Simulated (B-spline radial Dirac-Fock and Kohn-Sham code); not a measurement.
# How the binding energies of Os²⁺ add up

System: Os²⁺ in the configuration [Xe] 4f14 5d6, inside a Watson sphere of charge -2 and radius 2.4 Å (a model of the Madelung potential; inside it an electron's potential energy is raised by 12.0 eV); nuclear rms radius 5.4126 fm (A = 192).

Level of theory: relaxed Dirac-Fock hole states (ΔSCF) with Breit and QED corrections and a finite nucleus; a radial B-spline solver. Correlation and solid-state effects are left out. Energies are counted from the vacuum level.

All terms are in eV, carry their sign (relaxation lowers the binding energy) and add up to the binding energy; ⟨r⟩ is the mean radius of the orbital in the initial state.

| subshell | −ε (Koopmans) | relaxation | Gaunt | retardation | QED | binding energy | ⟨r⟩ (bohr) |
| --- | --- | --- | --- | --- | --- | --- | --- |
| 1s | 74356.9 | -90.38 | -275.64 | 25.32 | -131.54 | 73884.7 | 0.018 |
| 2s | 13094.0 | -54.37 | -30.41 | 2.17 | -19.47 | 12991.9 | 0.074 |
| 2p1/2 | 12509.4 | -58.99 | -52.34 | 5.56 | -0.12 | 12403.5 | 0.061 |
| 2p3/2 | 10975.2 | -55.65 | -35.68 | 7.66 | -1.98 | 10889.6 | 0.070 |
| 3s | 3115.2 | -30.82 | -5.47 | 0.34 | -4.52 | 3074.8 | 0.193 |
| 3p1/2 | 2855.1 | -31.91 | -9.71 | 0.90 | -0.15 | 2814.2 | 0.183 |
| 3p3/2 | 2515.6 | -30.10 | -6.29 | 1.44 | -0.51 | 2480.1 | 0.198 |
| 3d3/2 | 2085.8 | -32.96 | -4.17 | 0.37 | 0.34 | 2049.4 | 0.174 |
| 3d5/2 | 2013.0 | -32.32 | -2.80 | 0.40 | 0.14 | 1978.5 | 0.178 |
| 4s | 695.6 | -12.98 | -1.10 | 0.07 | -1.10 | 680.5 | 0.432 |
| 4p1/2 | 585.5 | -12.83 | -2.00 | 0.19 | -0.02 | 570.8 | 0.436 |
| 4p3/2 | 504.9 | -11.68 | -1.17 | 0.31 | -0.11 | 492.2 | 0.468 |
| 4d3/2 | 324.0 | -11.42 | -0.53 | 0.04 | 0.08 | 312.1 | 0.482 |
| 4d5/2 | 308.8 | -11.03 | -0.25 | 0.05 | 0.04 | 297.6 | 0.493 |
| 4f5/2 | 77.92 | -10.11 | 0.17 | -0.05 | 0.05 | 67.99 | 0.547 |
| 4f7/2 | 74.94 | -9.90 | 0.28 | -0.05 | 0.04 | 65.31 | 0.554 |
| 5s | 113.1 | -3.12 | -0.16 | 0.01 | -0.20 | 109.7 | 1.023 |
| 5p1/2 | 76.70 | -2.69 | -0.26 | 0.02 | 0.00 | ? | 1.113 |
| 5p3/2 | 63.90 | -2.24 | -0.12 | 0.04 | -0.01 | 61.57 | 1.206 |
| 5d | 16.29 | -1.08 | 0.01 | 0.00 | 0.01 | 15.22 | 1.706 |

**Question.** Which binding energy belongs in the row of 5p1/2?

**Answer.** 73.78 eV, the sum of the terms in that row (to rounding).

For the deepest level, K (1s), the Breit terms make up -0.339 % of the binding energy, QED -0.178 % and orbital relaxation -0.122 %.

Spin-orbit splittings: 2p 1513.9 eV, 3p 334.1 eV, 3d 70.96 eV, 4p 78.62 eV, 4d 14.54 eV, 4f 2.68 eV, 5p 12.21 eV.

Values without a named source are computed, but for edge energies of neutral atoms, which are taken from tables.
